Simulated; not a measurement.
## A barrier at the coupled-cluster level

Start structure (CH5BBrN, closed shell), relaxed at PBE0-D4/def2-TZVP:

```
9
angstrom
B 0.0628 -0.4736 -0.0870
Br 1.0966 -2.0645 -0.5495
N -1.2874 -0.6608 0.1656
H -1.7376 -1.5586 0.1203
C 0.7885 0.9074 -0.0236
H -1.8961 0.1015 0.4108
H 1.2545 1.1397 -0.9852
H 1.6004 0.8793 0.7087
H 0.1181 1.7295 0.2399
```

The step: CH₅BBrN ([CH3][B]([NH2])[Br]) → CH₄BN ([CH3][B][NH]) + HBr; bonds formed: Br2–H4; bonds broken: B1–Br2, N3–H4. Basis: def2-TZVPP and def2-QZVPP; cores frozen in the correlated methods. Filled d shells of the heavier atoms are correlated. The def2 sets are not built for correlating such inner shells, so the correlated values are less sure here. Extrapolation: Hartree–Fock as exp(−7.88 √X), correlation as X^−2.97. Energies below are by CCSD(T) at an estimated basis limit (MP2 extrapolated from triple and quadruple zeta, plus CCSD(T) − MP2 in triple zeta).

**Question.** What are the electronic barrier and the energy of the step, from the start structure to the end structure? (An estimate is asked for; the value comes from the calculation.)

**Answer.** Computed: Barrier 2.625 eV; step energy 2.111 eV (uphill); reverse barrier, their difference, 0.514 eV. Barrier and step energy count from the start structure, the reverse barrier from the end structure.

The saddle point: One imaginary mode of 758i cm⁻¹.
```
  pair  start (Å)  saddle (Å)  end (Å)
Br2–H4       2.96        1.78     1.45
B1–Br2       1.95        3.05     3.79
 N3–H4       1.01        1.22     1.97
```

Zero-point energy (harmonic, PBE0-D4): ZPE is 1.883 eV at the start and 1.641 eV at the saddle, so the barrier goes from 2.625 to 2.383 eV.

First-order rate constant out of the start structure at 698 K by transition-state theory, with harmonic vibrational free energies alone and no tunnelling: ΔA‡ = 2.287 eV, so k = (kB T/h) exp(−ΔA‡/kB T) ≈ 10^-3 s⁻¹ (an order of magnitude at best: rotation, the number of equivalent paths and anharmonicity are left out).

The T1 diagnostic stays at or below 0.013. The end structure is not quite a true minimum (one mode of 30i cm⁻¹).

Labels in which every atom is bracketed show which atoms are joined, not bond orders.

For scale, one of the runs: CCSD(T)/def2-TZVPP, 211 basis functions, launched by `dft run in.yaml --threads 4 --pin off --events-out ev --progress --plain --max-ram 9574MiB`. The run took 92 s on 4 CPU threads of an Arm Neoverse V1 (shared host), with 3.1 GiB of host memory at its peak.
